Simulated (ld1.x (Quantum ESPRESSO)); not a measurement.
**PW91 RRKJ dataset for osmium (Os), scalar-relativistic all-electron reference.**

ld1.x (Quantum ESPRESSO) 7.5 was run on this input:

```
&input
   title='Os', zed=76., rel=1, dft='PW91', iswitch=3,
   config='[Xe] 4f14 5d6 6s2 6p0',
   nld=3, rlderiv=2.05, eminld=-9.0, emaxld=5.0, deld=0.04
 /
 &inputp
   pseudotype=2, tm=.false., rho0=0.005, lloc=0,
   nlcc=.true., new_core_ps=.true., rcore=1.10,
   file_pseudopw='Os.UPF', file_wfcaegen='ae.wfc', file_wfcncgen='nc.wfc', file_beta='beta', file_chi='chi'
 /
3
5P  2  1   6.00   0.00  1.90  1.90  0.0
5D  3  2   6.00   0.00  1.60  1.60  0.0
5S  1  0   2.00   0.00  1.05  1.05  0.0
 &test
   configts(1)='5s2 5p6 5d6 6s2 6p0'
 /
```

Command:

```bash
ld1.x < Os.in > Os.out
```

The program printed (shortened: banner, matrices, multipoles, cross overlaps and the repeated all-electron block are left out):

```
Program LD1 v.7.5
     --------------------------- All-electron run ----------------------------

     Os
     scalar relativistic calculation

     atomic number is 76.00
     dft =PW91   lsd =0 sic =0 latt =0  beta=0.20 tr2=1.0E-14
     Exchange-correlation= PW91
                           (   1   4   2   2   0   0   0)
     mesh =1275 r(mesh) =  98.91557 a.u. xmin = -7.00 dx = 0.01250
     1 Ry =  13.60569312 eV, c = 137.03599908

     n l     nl                  e(Ry)          e(Ha)          e(eV)
     1 0     1S 1( 2.00)     -5430.5976     -2715.2988    -73887.0445
     2 0     2S 1( 2.00)      -945.7886      -472.8943    -12868.1097
     2 1     2P 1( 6.00)      -823.4785      -411.7392    -11203.9955
     3 0     3S 1( 2.00)      -220.0977      -110.0489     -2994.5821
     3 1     3P 1( 6.00)      -184.1921       -92.0961     -2506.0614
     4 0     4S 1( 2.00)       -46.4458       -23.2229      -631.9275
     4 1     4P 1( 6.00)       -34.6710       -17.3355      -471.7225
     3 2     3D 1(10.00)      -144.1026       -72.0513     -1960.6159
     5 0     5S 1( 2.00)        -6.7353        -3.3677       -91.6388
     5 1     5P 1( 6.00)        -3.7413        -1.8707       -50.9033
     4 2     4D 1(10.00)       -20.0597       -10.0298      -272.9259
     4 3     4F 1(14.00)        -3.8265        -1.9133       -52.0622
     5 2     5D 1( 6.00)        -0.4639        -0.2319        -6.3111
     6 0     6S 1( 2.00)        -0.4564        -0.2282        -6.2091
     6 1     6P 1( 0.00)        -0.0978        -0.0489        -1.3305

     final scf error:  2.5E-15 reached in  26 iterations

     Etot =  -34511.113899 Ry,  -17255.556949 Ha, -469547.625038 eV

     Ekin =   38260.473161 Ry,   19130.236581 Ha,  520560.256569 eV
     Encl =  -85537.153057 Ry,  -42768.576529 Ha,-1163792.255114 eV
     Eh   =   13445.291280 Ry,    6722.645640 Ha,  182932.507107 eV
     Exc  =    -679.725282 Ry,    -339.862641 Ha,   -9248.133600 eV

     normalization and overlap integrals

     s(1S/1S) =  1.000000  <r> =   0.0177  <r2> =    0.0004  r(max) =   0.0110
     s(2S/2S) =  1.000000  <r> =   0.0749  <r2> =    0.0066  r(max) =   0.0636
     s(2P/2P) =  1.000000  <r> =   0.0673  <r2> =    0.0055  r(max) =   0.0520
     s(3S/3S) =  1.000000  <r> =   0.1939  <r2> =    0.0430  r(max) =   0.1794
     s(3P/3P) =  1.000000  <r> =   0.1945  <r2> =    0.0439  r(max) =   0.1772
     s(4S/4S) =  1.000000  <r> =   0.4318  <r2> =    0.2104  r(max) =   0.4042
     s(4P/4P) =  1.000000  <r> =   0.4594  <r2> =    0.2400  r(max) =   0.4250
     s(3D/3D) =  1.000000  <r> =   0.1762  <r2> =    0.0364  r(max) =   0.1450
     s(5S/5S) =  1.000000  <r> =   1.0056  <r2> =    1.1354  r(max) =   0.9110
     s(5P/5P) =  1.000000  <r> =   1.1693  <r2> =    1.5494  r(max) =   1.0323
     s(4D/4D) =  1.000000  <r> =   0.4890  <r2> =    0.2767  r(max) =   0.4357
     s(4F/4F) =  1.000000  <r> =   0.5565  <r2> =    0.3821  r(max) =   0.4042
     s(5D/5D) =  1.000000  <r> =   1.8167  <r2> =    3.9985  r(max) =   1.3590
     s(6S/6S) =  1.000000  <r> =   2.9766  <r2> =   10.1638  r(max) =   2.4763
     s(6P/6P) =  1.000000  <r> =   4.6993  <r2> =   26.0763  r(max) =   3.5582

     ------------------------ End of All-electron run ------------------------

     --------------------- Generating NC pseudopotential ---------------------

      Generating local pot.: lloc=0, matching radius rcloc =   1.0500

      Computing core charge for nlcc:

       r > 1.11 : true rho core
      Core charge pseudized with two Bessel functions
      Integrated core pseudo-charge :  13.00

      Wfc   5P  rcut= 1.905  Estimated cut-off energy=       51.10 Ry
      This function has    0 nodes for 0 < r <    1.905

      Wfc   5D  rcut= 1.599  Estimated cut-off energy=       90.62 Ry
      This function has    0 nodes for 0 < r <    1.599

     ------------------- End of pseudopotential generation -------------------

     Computing logarithmic derivative in   2.04018
     Computing logarithmic derivative in   2.04018
     Computing the partial wave expansion
       no projector for channel:   0
     R is outside the sphere for l=    1 j= 0.00
     R is outside the sphere for l=    2 j= 0.00

     ---------------------- Testing the pseudopotential ----------------------

     Os
     scalar relativistic calculation

     atomic number is 76.00   valence charge is 16.00
     dft =PW91   lsd =0 sic =0 latt =0  beta=0.20 tr2=1.0E-14
     mesh =1275 r(mesh) =  98.91557 xmin = -7.00 dx = 0.01250

     n l     nl             e AE (Ry)        e PS (Ry)    De AE-PS (Ry)
     1 0     5S   1( 2.00)       -6.73533       -6.73547        0.00014
     2 1     5P   1( 6.00)       -3.74132       -3.74132       -0.00000
     3 2     5D   1( 6.00)       -0.46386       -0.46386        0.00000
     2 0     6S   1( 2.00)       -0.45636       -0.46409        0.00773  !
     3 1     6P   1( 0.00)       -0.09779       -0.10142        0.00362

     eps = 4.7E-15  iter = 16

     Etot =  -34511.113899 Ry,  -17255.556949 Ha, -469547.625038 eV
     Etotps =  -211.913171 Ry,    -105.956586 Ha,   -2883.225580 eV

     Ekin =      56.761971 Ry,      28.380986 Ha,     772.285964 eV
     Encl =    -369.465289 Ry,    -184.732645 Ha,   -5026.831345 eV
     Ehrt =     149.262469 Ry,      74.631234 Ha,    2030.819346 eV
     Ecxc =     -51.019784 Ry,     -25.509892 Ha,    -694.159531 eV
     (Ecc =     -26.832071 Ry,     -13.416035 Ha,    -365.068918 eV)
     Epseu=       2.547462 Ry,       1.273731 Ha,      34.659986 eV

     ---------------------- End of pseudopotential test ----------------------
```

ld1.x takes every shell without a wave as core, so the model core holds the 6s electrons as well and exchange and correlation see them twice. This cancels in the reference configuration, but the file is broken for other ones, and its errors say nothing about a proper core correction.

Generation and configuration tests took about 2.4 s on one core of a shared server CPU.

Transferability test of the new file with ld1.x, input:

```
&input
   title='Os', zed=76., rel=1, dft='PW91', iswitch=2,
   config='[Xe] 4f14 5d6 6s2 6p0'
 /
 &test
   file_pseudo='Os.UPF', nconf=8,
   configts(1)='5s2 5p6 5d6 6s2 6p0',
   configts(2)='5s2 5p6 5d6 6s1 6p0',
   configts(3)='5s2 5p6 5d6 6s0 6p0',
   configts(4)='5s2 5p6 5d5 6s0 6p0',
   configts(5)='5s2 5p6 5d6 6s0 6p2',
   configts(6)='5s2 5p6 5d6 6s1 6p1',
   configts(7)='5s2 5p6 5d4 6s0 6p0',
   configts(8)='5s2 5p6 5d6 6s0 6p1'
 /
```

```bash
ld1.x < Os.test.in > Os.test.out
```

Pseudopotential blocks of its output, shortened (energy terms left out):

```
     ---------------------- Testing the pseudopotential ----------------------

     n l     nl             e AE (Ry)        e PS (Ry)    De AE-PS (Ry)
     1 0     5S   1( 2.00)       -6.73533       -6.73547        0.00014
     2 1     5P   1( 6.00)       -3.74132       -3.74132       -0.00000
     3 2     5D   1( 6.00)       -0.46386       -0.46386        0.00000
     2 0     6S   1( 2.00)       -0.45636       -0.46409        0.00773  !
     3 1     6P   1( 0.00)       -0.09779       -0.10142        0.00362

     eps = 1.2E-15  iter = 17

     Etot =  -34511.113899 Ry,  -17255.556949 Ha, -469547.625038 eV
     Etotps =  -211.913173 Ry,    -105.956587 Ha,   -2883.225601 eV

     ---------------------- End of pseudopotential test ----------------------

          ---------------------- Testing the pseudopotential ----------------------

     n l     nl             e AE (Ry)        e PS (Ry)    De AE-PS (Ry)
     1 0     5S   1( 2.00)       -7.32804       -7.34276        0.01472  !
     2 1     5P   1( 6.00)       -4.33608       -4.34979        0.01371  !
     3 2     5D   1( 6.00)       -1.04432       -1.05721        0.01289  !
     2 0     6S   1( 1.00)       -0.97155       -0.99791        0.02636  !
     3 1     6P   1( 0.00)       -0.52716       -0.55022        0.02306  !

     eps = 7.4E-15  iter = 11

     Etot =  -34510.404819 Ry,  -17255.202409 Ha, -469537.977512 eV
     Etotps =  -211.187259 Ry,    -105.593629 Ha,   -2873.349032 eV
     dEtot_ae =       0.709080 Ry
     dEtot_ps =       0.725914 Ry,   Delta E=      -0.016834 Ry

     ---------------------- End of pseudopotential test ----------------------

          ---------------------- Testing the pseudopotential ----------------------

     n l     nl             e AE (Ry)        e PS (Ry)    De AE-PS (Ry)
     1 0     5S   1( 2.00)       -7.99809       -8.02846        0.03036  !
     2 1     5P   1( 6.00)       -5.00654       -5.03503        0.02849  !
     3 2     5D   1( 6.00)       -1.69055       -1.71824        0.02769  !
     2 0     6S   1( 0.00)       -1.53491       -1.58385        0.04894  !
     3 1     6P   1( 0.00)       -1.01836       -1.06460        0.04624  !

     eps = 5.1E-15  iter =  9

     Etot =  -34509.155718 Ry,  -17254.577859 Ha, -469520.982636 eV
     Etotps =  -209.900079 Ry,    -104.950040 Ha,   -2855.836065 eV
     dEtot_ae =       1.958180 Ry
     dEtot_ps =       2.013094 Ry,   Delta E=      -0.054913 Ry

     ---------------------- End of pseudopotential test ----------------------

          ---------------------- Testing the pseudopotential ----------------------

     n l     nl             e AE (Ry)        e PS (Ry)    De AE-PS (Ry)
     1 0     5S   1( 2.00)       -8.99217       -9.02482        0.03265  !
     2 1     5P   1( 6.00)       -5.98077       -6.01234        0.03156  !
     3 2     5D   1( 5.00)       -2.57736       -2.60971        0.03235  !
     2 0     6S   1( 0.00)       -2.24422       -2.30670        0.06248  !
     3 1     6P   1( 0.00)       -1.63198       -1.69634        0.06436  !

     eps = 8.0E-15  iter = 11

     Etot =  -34507.029650 Ry,  -17253.514825 Ha, -469492.056004 eV
     Etotps =  -207.743437 Ry,    -103.871718 Ha,   -2826.493451 eV
     dEtot_ae =       4.084249 Ry
     dEtot_ps =       4.169736 Ry,   Delta E=      -0.085487 Ry

     ---------------------- End of pseudopotential test ----------------------

          ---------------------- Testing the pseudopotential ----------------------

     n l     nl             e AE (Ry)        e PS (Ry)    De AE-PS (Ry)
     1 0     5S   1( 2.00)       -6.98362       -6.97762       -0.00601  !
     2 1     5P   1( 6.00)       -3.99039       -3.98399       -0.00640  !
     3 2     5D   1( 6.00)       -0.69009       -0.68508       -0.00502  !
     2 0     6S   1( 0.00)       -0.61845       -0.62473        0.00629  !
     3 1     6P   1( 2.00)       -0.20869       -0.20724       -0.00145

     eps = 6.0E-15  iter = 15

     Etot =  -34510.341052 Ry,  -17255.170526 Ha, -469537.109929 eV
     Etotps =  -211.128776 Ry,    -105.564388 Ha,   -2872.553332 eV
     dEtot_ae =       0.772846 Ry
     dEtot_ps =       0.784397 Ry,   Delta E=      -0.011551 Ry

     ---------------------- End of pseudopotential test ----------------------

          ---------------------- Testing the pseudopotential ----------------------

     n l     nl             e AE (Ry)        e PS (Ry)    De AE-PS (Ry)
     1 0     5S   1( 2.00)       -6.86736       -6.86511       -0.00226
     2 1     5P   1( 6.00)       -3.87397       -3.87141       -0.00256
     3 2     5D   1( 6.00)       -0.58564       -0.58356       -0.00208
     2 0     6S   1( 1.00)       -0.54582       -0.55305        0.00723  !
     3 1     6P   1( 1.00)       -0.15764       -0.15949        0.00185

     eps = 3.4E-15  iter = 17

     Etot =  -34510.740249 Ry,  -17255.370124 Ha, -469542.541269 eV
     Etotps =  -211.534660 Ry,    -105.767330 Ha,   -2878.075672 eV
     dEtot_ae =       0.373650 Ry
     dEtot_ps =       0.378513 Ry,   Delta E=      -0.004863 Ry

     ---------------------- End of pseudopotential test ----------------------

          ---------------------- Testing the pseudopotential ----------------------

     n l     nl             e AE (Ry)        e PS (Ry)    De AE-PS (Ry)
     1 0     5S   1( 2.00)      -10.08239      -10.11585        0.03345  !
     2 1     5P   1( 6.00)       -7.04444       -7.07834        0.03390  !
     3 2     5D   1( 4.00)       -3.54617       -3.58142        0.03525  !
     2 0     6S   1( 0.00)       -3.01476       -3.08870        0.07394  !
     3 1     6P   1( 0.00)       -2.31178       -2.39369        0.08192  !

     eps = 8.3E-15  iter = 11

     Etot =  -34503.974813 Ry,  -17251.987407 Ha, -469450.492834 eV
     Etotps =  -204.653984 Ry,    -102.326992 Ha,   -2784.459306 eV
     dEtot_ae =       7.139085 Ry
     dEtot_ps =       7.259189 Ry,   Delta E=      -0.120103 Ry

     ---------------------- End of pseudopotential test ----------------------

          ---------------------- Testing the pseudopotential ----------------------

     n l     nl             e AE (Ry)        e PS (Ry)    De AE-PS (Ry)
     1 0     5S   1( 2.00)       -7.44537       -7.45548        0.01011  !
     2 1     5P   1( 6.00)       -4.45309       -4.46225        0.00915  !
     3 2     5D   1( 6.00)       -1.14875       -1.15794        0.00919  !
     2 0     6S   1( 0.00)       -1.04576       -1.06988        0.02413  !
     3 1     6P   1( 1.00)       -0.58300       -0.60371        0.02071  !

     eps = 8.8E-15  iter = 17

     Etot =  -34509.950910 Ry,  -17254.975455 Ha, -469531.801771 eV
     Etotps =  -210.729963 Ry,    -105.364981 Ha,   -2867.127207 eV
     dEtot_ae =       1.162989 Ry
     dEtot_ps =       1.183210 Ry,   Delta E=      -0.020221 Ry

     ---------------------- End of pseudopotential test ----------------------
```
